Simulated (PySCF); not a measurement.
H₂F₄Ga₂, singlet, at the geometry of the source list. Base run: B3LYP/STO-3G (PySCF).

PySCF was given this input:
```python
from pyscf import gto, scf, dft

mol = gto.Mole()
mol.atom = '''
    Ga    1.265100    0.000000    0.000000
    Ga   -1.265100    0.000000   -0.000000
    H    -0.000000    1.332700   -0.000000
    F     2.082900   -0.000000    1.527400
    F     2.082900   -0.000000   -1.527400
    H    -0.000000   -1.332700   -0.000000
    F    -2.082900   -0.000000    1.527400
    F    -2.082900   -0.000000   -1.527400
'''
mol.basis = 'sto-3g'
mol.charge = 0
mol.spin = 0
mol.verbose = 3
mol.build()

mf = dft.RKS(mol)
mf.xc = 'b3lyp'
mf.kernel()
mo_i, mo_e, stable_i, stable_e = mf.stability(internal=True, external=True, return_status=True, nroots=6, tol=1e-6)
print('internally stable:', stable_i, ' externally stable:', stable_e)
if not stable_e:
    umf = mf.to_uhf() if not hasattr(mf, 'xc') else mf.to_uks()
    umf.scf_summary = {}
    umf.kernel(umf.make_rdm1(mo_e, umf.mo_occ))
```

The bond that is stretched is that between atoms 8 and 2. A test that says stable can miss a lower solution.

Each row names what was changed in the base input (with any setting that the change needs).

```tsv
change	ΔE vs base (eV)	E after following the instability (Eh)	<S^2> there	stability test says	outcome
base	0.00	-4199.17302	0.04	external instability	converged
bond × 1.25	1.65	-4199.11219	0.00	external instability	converged
bond × 1.5	-	-	-	-	not converged
bond × 1.8	-	-	-	-	not converged
bond × 2.2	-	-	-	-	not converged
bond × 3.0	-	-	-	-	not converged
```

Where a bond breaks into two radicals, a solution with restricted orbitals usually stops being the lowest and lies too high; an unrestricted one lies lower at the price of spin contamination, which <S^2> shows.
